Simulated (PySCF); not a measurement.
H5AlClNO2 (SMILES N.[OH][Al]([OH])[Cl]), singlet, at a GFN2-xTB geometry (such geometries of metal compounds can be far from the true shape).

Here is a job for PySCF.
```python
from pyscf import gto, scf, dft, solvent

mol = gto.Mole()
mol.atom = '''
    Al   -0.334028    0.056979    0.167672
    Cl    1.644393    0.588345    0.424707
    O    -0.934499   -1.130844    1.157153
    H    -1.101804   -1.610392    1.950918
    O    -1.350778    1.204043   -0.465593
    H    -1.753801    2.046623   -0.590707
    N    -0.242122   -1.117059   -1.545169
    H    -1.201907   -1.400845   -1.707282
    H     0.330866   -1.943654   -1.417747
    H     0.091400   -0.600504   -2.351236
'''
mol.basis = '6-31g'
mol.charge = 0
mol.spin = 0
mol.verbose = 4
mol.build()

mf = dft.RKS(mol)
mf.xc = 'b3lyp'
mf = mf.PCM()
mf.with_solvent.method = 'IEF-PCM'
mf.with_solvent.eps = 1.8819
mf.with_solvent.lebedev_order = 41
mf.kernel()
```

Estimate the nuclear repulsion energy that B3LYP/6-31G, IEF-PCM(n-hexane) run with PySCF returns for this input.

303.7014 Eh

Give the dipole moment at the level B3LYP/6-31G, IEF-PCM(n-hexane).

5.13 D

Estimate the HOMO energy that B3LYP/6-31G, IEF-PCM(n-hexane) returns for this input.

-7.40 eV

Predict the total energy from B3LYP/6-31G, IEF-PCM(n-hexane).

-910.9656 Eh
